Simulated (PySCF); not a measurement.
Cl4Pd (SMILES [Cl][Pd-2]([Cl])([Cl])[Cl]), charge -2, singlet, geometry from GFN2-xTB (such geometries of metal compounds can be far from the true shape) (core potentials on Pd).

Here is a job for PySCF.
```python
from pyscf import gto, scf, dft

mol = gto.M(
    atom='''
Pd   -0.00000000   -0.00000000   -0.00000000
Cl    2.19013518   -0.73965983    0.01465684
Cl    0.73958819    2.19017230    0.01257871
Cl   -2.19013518    0.73965983   -0.01465684
Cl   -0.73958819   -2.19017230   -0.01257871
''',
    basis='def2-svp',
    ecp={'Pd': 'def2-svp'},
    charge=-2,
    verbose=3,
)

mf = dft.RKS(mol)
mf.xc = 'wb97x'
mf = mf.density_fit(auxbasis='def2-universal-jkfit')
mf.kernel()
```

Question: Give the HOMO energy at the level DF-WB97X/def2-SVP (PySCF).

Answer: -0.14 eV

Question: What is the computed total energy (DF-WB97X/def2-SVP)?

Answer: -1968.2775 Eh

Question: What is the computed HOMO-LUMO gap (DF-WB97X/def2-SVP)?

Answer: 8.98 eV

Question: Estimate the Mulliken (on the basis functions themselves) charges in atom order that DF-WB97X/def2-SVP returns for this input.

Answer: Pd1 -0.07, Cl2 -0.48, Cl3 -0.48, Cl4 -0.48, Cl5 -0.48

Question: What nuclear repulsion energy does DF-WB97X/def2-SVP give?

Answer: 533.4591 Eh
